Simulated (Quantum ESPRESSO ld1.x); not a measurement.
All-electron atom: Tc XVII in [Ar] 3d9. All-electron calculation, Dirac Kohn-Sham, revPBE, spin-unpolarised, spherical densities, point nucleus; open shells fill j = l - 1/2 first. Program: ld1.x of Quantum ESPRESSO 7.5.

Normalised radial functions P(r) = r R(r) (large component), r in bohr:

r          2p1/2   2p3/2
0.001167  0.0086  0.0030
0.00146   0.0117  0.0047
0.001827  0.0159  0.0072
0.002285  0.0220  0.0111
0.002859  0.0308  0.0171
0.003577  0.0433  0.0263
0.004475  0.0614  0.0401
0.005599  0.0875  0.0610
0.007005  0.1252  0.0921
0.008763  0.1791  0.1381
0.01096   0.2556  0.2052
0.01372   0.3627  0.3013
0.01716   0.5099  0.4363
0.02147   0.7071  0.6206
0.02686   0.9624  0.8636
0.0336    1.2780  1.1697
0.04204   1.6446  1.5320
0.05259   2.0338  1.9258
0.0658    2.3932  2.3013
0.08232   2.6477  2.5842
0.103     2.7137  2.6885
0.1288    2.5317  2.5473
0.1612    2.1047  2.1528
0.2017    1.5197  1.5829
0.2523    0.9245  0.9829
0.3156    0.4563  0.4968
0.3949    0.1744  0.1953
0.494     0.0488  0.0565
0.618     0.0093  0.0112
0.7732    0.0011  0.0014
0.9673    0.0001  0.0001
1.21      0.0000  0.0000

2p1/2: eigenvalue -3154.0 eV, 0 radial nodes, <r> = 0.127 bohr, 90 % of the charge inside 0.208 bohr. 2p3/2: eigenvalue -3035.4 eV, 0 radial nodes, <r> = 0.132 bohr, 90 % of the charge inside 0.214 bohr.

Timing: the calculation behind this took 0.8 s on one thread (processor not recorded).
